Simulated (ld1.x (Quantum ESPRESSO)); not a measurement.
## Building the TM potential for Pr (Z = 59) (LDA (PZ), scalar-relativistic).

| Quantity | Value |
| --- | --- |
| Element | praseodymium (Pr) |
| Generator | ld1.x (Quantum ESPRESSO) 7.5 |
| Type | norm-conserving Troullier–Martins (Kleinman–Bylander form) |
| Functional | LDA (PZ) |
| Relativity | scalar-relativistic |
| Frozen core | [Kr] 4d10 |
| Valence charge | 13 |
| Reference configuration | 4f3 5s2 5p6 5d0 6s1.75 6p0.25 |
| Partial waves | 5s (bound): rc 2.45 bohr; 5p (bound): rc 2.65 bohr; 4f (bound): rc 1.70 bohr; 5d (bound, empty): rc 3.50 bohr |
| Local potential | the d channel |
| Core correction | Bessel-smoothed model core, default radius (core density twice the valence density) |

Occupied shells without a wave of their own: 6p, 6s. They enter only through the test configuration that unscreens the potential, and ld1.x also counts them in the model core charge.

All-electron outer shells of the reference configuration (LDA (PZ), scalar-relativistic, ld1.x):

| shell | level (eV) | outermost node (bohr) | outermost maximum (bohr) |
| --- | --- | --- | --- |
| 4p | -215.03 | 0.32 | 0.60 |
| 4d | -110.69 | 0.30 | 0.64 |
| 5s | -39.44 | 0.74 | 1.35 |
| 5p | -21.84 | 0.79 | 1.53 |
| 6s | -3.77 | 1.81 | 3.75 |
| 5d | -2.40 | 0.91 | 2.28 |
| 4f | -1.73 | – | 0.69 |
| 6p | -1.44 | 2.17 | 5.07 |

Problem. Does this generation succeed?

Solution. No. ld1.x (Quantum ESPRESSO) 7.5 stopped with "run_pseudo: Errors in PS-KS equation": the pseudo-atom solver did not find the valence states with the expected number of nodes, which is the usual sign of a ghost state. Before that it printed "Warning: n=2, l=0 expected 1 nodes, found 2".

The run behind this lasted 1.9 s of wall time on one thread (processor not recorded).
